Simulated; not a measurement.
The chlorine ion Cl+, 16 electrons, occupied as [He] 2s2 2p5 3s2 3p4 4p1 (not the ground configuration).

Method: non-relativistic Kohn-Sham, AM05, spin-unpolarised, spherical densities, point nucleus; computed with a radial shooting solver on a logarithmic mesh with Libxc functionals.

Energy parts (hartree):
| part | energy |
|---|---|
| total | -450.33458 |
| kinetic | 449.57796 |
| electron-nucleus | -1054.73802 |
| Hartree | 179.88392 |
| exchange-correlation | -25.05844 |

Orbitals (lengths in bohr, moments of r in powers of bohr):
orbital,occ.,eigenvalue (hartree),<r^2>,<r>,<1/r>
1s,2,-102.6552,0.01126,0.09155,16.52
2s,2,-10.83753,0.2271,0.4379,3.353
2p,5,-8.76099,0.1933,0.3951,3.279
3s,2,-1.54451,2.196,1.382,1.007
3p,4,-1.05045,2.656,1.506,0.9037
4p,1,-0.22126,26.02,4.806,0.2680

The highest occupied level is 4p at -6.021 eV. The density falls to 0.001 e/bohr^3 at r = 4.63 bohr. Virial ratio -V/T = 2.00168. Summed over all electrons, <r^2> = 42.48 bohr^2, which gives a Langevin (diamagnetic) susceptibility term of -33.6 x 10^-6 cm^3/mol. The electron density at the nucleus is 3225 e/bohr^3.

Time and hardware: the run behind this took 0.06 s (wall time) on one thread (processor not recorded).
